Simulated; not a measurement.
A nudged elastic band was laid between two geometries of CH$_{9}$BGeOSi (14 atoms, charge 0, multiplicity 1).

Method: RKS BHLYP-D4/def2-SVP.

| Property | Result |
| --- | --- |
| movable images | 5 |
| climbing image | yes |
| spring | 5.0 eV/Å² |
| optimiser | quadratic models (default) |
| start path | IDPP |
| force threshold | 0.05 eV/Å |
| iteration limit | 58 |
| end points | relaxed |

Image 0:

```xyz
14
Properties=species:S:1:pos:R:3
B -0.689 2.049 1.598
O -0.432 1.326 0.501
Si -1.220 0.134 -0.372
C -0.111 -1.355 -0.426
Ge 1.784 -0.950 -0.753
H -1.720 1.887 2.204
H 0.127 2.851 1.962
H -2.521 -0.150 0.276
H -1.444 0.668 -1.732
H -0.460 -2.029 -1.216
H -0.178 -1.906 0.518
H 1.916 0.023 -1.929
H 2.411 -0.328 0.496
H 2.525 -2.247 -1.096
```

Image 6:

```xyz
14
Properties=species:S:1:pos:R:3
B -0.330 1.144 2.413
O -0.234 0.990 1.088
Si -1.211 0.393 -0.134
C -0.303 -1.003 -0.956
Ge 1.599 -0.646 -1.300
H -1.330 0.800 2.994
H 0.597 1.628 3.005
H -2.501 -0.035 0.454
H -1.439 1.500 -1.086
H -0.788 -1.227 -1.912
H -0.371 -1.907 -0.342
H 2.151 -1.717 -2.248
H 1.761 0.730 -1.956
H 2.386 -0.681 0.010
```

**Question.** What changes between the two ends?

**Answer.** No bond is made or broken. The dihedral Si3–C4–Ge5–H13 goes from 73 to -48°. The two ends are copies of one structure, up to a mirror image or an exchange of like atoms.

**Question.** Give the energies along the band, and the barrier.

**Answer.** It converged. The highest image is number 3 of 0 to 6, 1.1 kcal/mol above the ends, which have the same energy within 2 meV. A vibrational analysis at the climbing image gives one clearly imaginary mode, 90i cm⁻¹: a first-order saddle point.

| image | path coordinate (Å) | energy (kcal/mol) | dihedral Si3–C4–Ge5–H13 (°) |
| --- | --- | --- | --- |
| 0 | 0.00 | 0.0 | 73 |
| 1 | 0.92 | 0.3 | 57 |
| 2 | 1.85 | 0.8 | 36 |
| 3 | 2.77 | 1.1 | 15 |
| 4 | 3.59 | 1.0 | -7 |
| 5 | 4.41 | 0.3 | -29 |
| 6 | 5.23 | 0.0 | -48 |

**Question.** What is the geometry of the highest image?

**Answer.** 
```xyz
14
Properties=species:S:1:pos:R:3:forces:R:3
B -0.585 1.307 2.361 0.00 0.00 0.00
O -0.345 1.078 1.066 0.01 0.01 -0.02
Si -1.150 0.408 -0.238 -0.01 -0.01 0.02
C -0.189 -1.083 -0.788 0.00 0.01 0.01
Ge 1.687 -0.735 -1.274 0.01 -0.01 -0.01
H -1.635 0.978 2.855 -0.01 0.00 -0.01
H 0.270 1.839 3.016 0.00 0.00 0.01
H -2.527 0.056 0.182 0.00 0.00 0.00
H -1.200 1.437 -1.297 0.00 0.00 0.00
H -0.689 -1.544 -1.646 0.00 0.00 0.00
H -0.204 -1.821 0.021 0.00 0.00 0.00
H 1.829 -0.767 -2.800 0.00 0.01 0.00
H 2.143 0.635 -0.765 0.00 -0.01 0.00
H 2.583 -1.818 -0.666 0.00 0.00 -0.01
```

**Question.** What are the harmonic wavenumbers there?

**Answer.** 90i, 44, 66, 125, 176, 230, 305, 495, 520, 569, 679, 728, 750, 780, 804, 887, 924, 929, 945, 1005, 1052, 1054, 1108, 1121, 1271, 1437, 1453, 2201, 2204, 2217, 2289, 2312, 2593, 2691, 3138, 3200 cm⁻¹.

The run took 2.8 min on 2 threads of Intel(R) Xeon(R) Platinum 8488C (Sapphire Rapids), on a shared host, peak memory 0.39 GiB.
